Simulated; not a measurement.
All-electron atom: Ra V in [Hg] 6p4 (the NIST ground configuration).

Calculated with a radial shooting solver on a logarithmic mesh with Libxc functionals: scalar-relativistic Kohn-Sham, PBE, spin-polarised, spherical densities, finite nucleus; open shells are filled with parallel spins first (spin-orbit coupling, left out, can overturn this in heavy ions); Fermi nuclear charge, rms radius 5.7211 fm.

Energy parts (Ry):
part                        energy
total                  -49919.0686
kinetic                 57648.6348
electron-nucleus      -125265.2345
Hartree                 18567.5036
exchange-correlation     -869.9725

Orbitals (lengths in bohr, moments of r in powers of bohr; <r^-3> diverges for s and p1/2):
1s up: occ. 1; eigenvalue (Ry) -7655.491; <1/r> 113.5; <r^2> 0.0002963
1s down: occ. 1; eigenvalue (Ry) -7655.486; <1/r> 113.5; <r^2> 0.0002963
2s up: occ. 1; eigenvalue (Ry) -1409.354; <1/r> 26.72; <r^2> 0.004453
2s down: occ. 1; eigenvalue (Ry) -1409.352; <1/r> 26.72; <r^2> 0.004453
2p up: occ. 3; eigenvalue (Ry) -1188.611; <1/r> 22.83; <r^2> 0.003896; <r^-3> 39410
2p down: occ. 3; eigenvalue (Ry) -1188.607; <1/r> 22.83; <r^2> 0.003896; <r^-3> 39410
3s up: occ. 1; eigenvalue (Ry) -351.7070; <1/r> 9.882; <r^2> 0.02853
3s down: occ. 1; eigenvalue (Ry) -351.7038; <1/r> 9.882; <r^2> 0.02853
3p up: occ. 3; eigenvalue (Ry) -289.6556; <1/r> 8.774; <r^2> 0.03012; <r^-3> 9394
3p down: occ. 3; eigenvalue (Ry) -289.6520; <1/r> 8.774; <r^2> 0.03012; <r^-3> 9394
3d up: occ. 5; eigenvalue (Ry) -231.9423; <1/r> 8.181; <r^2> 0.02502; <r^-3> 1084
3d down: occ. 5; eigenvalue (Ry) -231.9389; <1/r> 8.181; <r^2> 0.02502; <r^-3> 1084
4s up: occ. 1; eigenvalue (Ry) -88.37591; <1/r> 4.293; <r^2> 0.1334
4s down: occ. 1; eigenvalue (Ry) -88.37059; <1/r> 4.293; <r^2> 0.1334
4p up: occ. 3; eigenvalue (Ry) -68.06065; <1/r> 3.816; <r^2> 0.1543; <r^-3> 2407
4p down: occ. 3; eigenvalue (Ry) -68.05503; <1/r> 3.816; <r^2> 0.1543; <r^-3> 2407
4d up: occ. 5; eigenvalue (Ry) -46.31078; <1/r> 3.444; <r^2> 0.1700; <r^-3> 250.5
4d down: occ. 5; eigenvalue (Ry) -46.30453; <1/r> 3.444; <r^2> 0.1699; <r^-3> 250.5
4f up: occ. 7; eigenvalue (Ry) -22.80415; <1/r> 3.087; <r^2> 0.1771; <r^-3> 54.34
4f down: occ. 7; eigenvalue (Ry) -22.79740; <1/r> 3.087; <r^2> 0.1771; <r^-3> 54.35
5s up: occ. 1; eigenvalue (Ry) -20.55451; <1/r> 1.892; <r^2> 0.5980
5s down: occ. 1; eigenvalue (Ry) -20.53996; <1/r> 1.892; <r^2> 0.5979
5p up: occ. 3; eigenvalue (Ry) -14.48215; <1/r> 1.635; <r^2> 0.7638; <r^-3> 527.5
5p down: occ. 3; eigenvalue (Ry) -14.46783; <1/r> 1.635; <r^2> 0.7626; <r^-3> 527.6
5d up: occ. 5; eigenvalue (Ry) -7.82265; <1/r> 1.326; <r^2> 1.120; <r^-3> 42.57
5d down: occ. 5; eigenvalue (Ry) -7.79697; <1/r> 1.330; <r^2> 1.110; <r^-3> 42.84
6s up: occ. 1; eigenvalue (Ry) -5.19788; <1/r> 0.8022; <r^2> 2.937
6s down: occ. 1; eigenvalue (Ry) -5.08232; <1/r> 0.8085; <r^2> 2.915
6p up: occ. 3; eigenvalue (Ry) -3.72832; <1/r> 0.6629; <r^2> 4.165; <r^-3> 90.34
6p down: occ. 1; eigenvalue (Ry) -3.59789; <1/r> 0.6627; <r^2> 4.199; <r^-3> 90.72

The highest occupied level is 6p down at -48.952 eV. The spin density at the nucleus is -19.36 e/bohr^3 (1s -2.04, 2s 0.67, 3s 0.73, 4s 0.40, 5s 1.49, 6s -20.61). The density falls to 0.001 e/bohr^3 at r = 3.55 bohr. For comparison, the ionisation energy in NIST's Atomic Spectra Database is 53 eV (theoretical). In exact Kohn-Sham theory the highest level is minus the ionisation energy, but local and semilocal functionals leave it too shallow, through self-interaction and a potential that decays too fast; potentials with the right tail come closer.

The calculation behind this took 0.45 s (wall time) on one thread (processor not recorded).
